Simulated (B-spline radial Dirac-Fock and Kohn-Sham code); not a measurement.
Photoemission from Fm at 7660 eV, detector at θ = 54.7°, φ = 180°

System: the free fermium atom, [Rn] 5f12 7s2. These are calculated numbers from a radial finite-basis atomic code; the model is Dirac-Hartree-Slater photoionisation with a Latter tail; cross sections with all multipoles, angular parameters from the dipole term and its interference with E2. Thresholds are orbital energies of the model. For linearly polarised light dσ/dΩ = σ/(4π) [1 + β P₂(cos θ) + (δ + γ cos²θ) sin θ cos φ], with θ from the polarisation vector and φ the angle between the beam and the projection of the electron momentum on the plane normal to the polarisation. The dipole factor is 1 + βP₂ and the non-dipole term is the rest of the bracket. Open shells are filled statistically over j.

```tsv
subshell	threshold (eV)	σ (kb)	β	γ	δ	dipole factor	non-dipole term	dσ/dΩ (kb/sr)
3s	7179.7	7.83	1.56	2.04	0.006	1.001	-0.561	0.274
3p1/2	6784.9	11.8	1.11	0.81	0.134	1.001	-0.330	0.632
3p3/2	5392.1	30.7	1.35	0.06	0.021	1.001	-0.032	2.37
3d3/2	4760.3	37.1	1.13	-0.08	0.085	1.001	-0.047	2.81
3d5/2	4491.5	47.7	1.21	0.11	0.077	1.001	-0.093	3.45
4s	1925.9	2.92	1.68	0.44	-0.009	1.001	-0.112	0.206
4p1/2	1739.4	3.91	1.67	0.03	-0.017	1.001	+0.004	0.313
4p3/2	1359.2	8.45	1.68	-0.05	0.015	1.001	+0.001	0.674
4d3/2	1061.4	7.48	1.42	0.47	0.086	1.001	-0.198	0.478
4d5/2	993.5	9.65	1.34	0.61	0.080	1.001	-0.232	0.591
4f5/2	599.6	2.42	0.98	1.23	0.265	1.001	-0.553	0.0864
4f7/2	580.6	2.91	0.94	1.27	0.272	1.001	-0.567	0.101
5s	445.9	0.864	1.70	0.26	-0.009	1.001	-0.062	0.0646
5p1/2	367.9	1.07	1.72	0.01	-0.016	1.002	+0.010	0.0864
5p3/2	268.7	2.18	1.73	-0.01	0.017	1.002	-0.011	0.172
5d3/2	153.4	1.59	1.46	0.56	0.082	1.001	-0.221	0.0987
5d5/2	138.6	2.02	1.35	0.69	0.078	1.001	-0.252	0.120
5f5/2	11.57	0.261	0.98	1.25	0.257	1.001	-0.551	0.00933
5f7/2	9.40	0.303	0.93	1.28	0.264	1.001	-0.565	0.0105
6s	64.30	0.177	1.70	0.22	-0.010	1.001	-0.052	0.0134
6p1/2	40.70	0.184	1.72	0.01	-0.016	1.002	+0.009	0.0148
6p3/2	25.15	0.313	1.74	0.00	0.017	1.002	-0.013	0.0246
7s	5.63	0.0132	1.71	0.21	-0.010	1.001	-0.050	0.00100
```
